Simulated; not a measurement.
Results of a calculation; reference values are marked as such.
All-electron atom: the copper ion Cu2+ in [Ne] 3s2 3p5 3d9 4d1 (not the ground configuration). Code: a radial shooting solver on a logarithmic mesh with Libxc functionals. Model: non-relativistic Kohn-Sham, BLYP, spin-polarised, spherical densities, point nucleus; open shells are filled with parallel spins first.

Local quantities along the radius. ELF = 1/(1 + alpha^2) is the electron localisation function; alpha = (tau - tau_W)/tau_unif compares the Pauli kinetic energy density with that of the uniform gas (summed over spins).

```
   r/bohr * ELF (the largest magnitude, 1, reaches the edge; | marks zero)
  0.00464 |                                                      *
 0.005359 |                                                      *
 0.006139 |                                                      *
  0.00709 |                                                      *
 0.008189 |                                                      *
 0.009382 |                                                      *
  0.01083 |                                                      *
  0.01241 |                                                      *
  0.01434 |                                                      *
  0.01656 |                                                      *
  0.01897 |                                                      *
  0.02191 |                                                      *
   0.0251 |                                                      *
  0.02898 |                                                     *
  0.03347 |                                                    *
  0.03835 |                                                   *
  0.04429 |                                               *
  0.05074 |                                        *
   0.0586 |                              *
  0.06768 |                    *
  0.07754 |               *
  0.08955 |               *
   0.1026 |                   *
   0.1185 |                           *
   0.1368 |                                    *
   0.1568 |                                         *
    0.181 |                                           *
   0.2091 |                                          *
   0.2395 |                                     *
   0.2766 |                         *
    0.317 |               *
    0.366 |           *
   0.4227 |               *
   0.4843 |                          *
   0.5593 |                                   *
   0.6408 |                                       *
   0.7401 |                                        *
   0.8547 |                                      *
   0.9792 |                                  *
    1.131 |                          *
    1.296 |                 *
    1.496 |        *
    1.728 |   *
     1.98 | *
    2.286 |*
     2.62 |*
    3.025 |  *
    3.494 |   *
    4.003 |   *
    4.623 |   *
    5.296 | *
    6.116 |*
    7.064 *
    8.093 *
    9.346 *
    10.71 *
```

On this mesh the ELF has minima near r = 0.090, 0.37, 2.3 bohr, which separate the shells, and maxima near 0.18 (0.81), 0.74 (0.75).

The run behind this took 0.23 s (wall time) on one thread of Intel Xeon Platinum 8259CL. The host was shared with other jobs, which can slow a run.
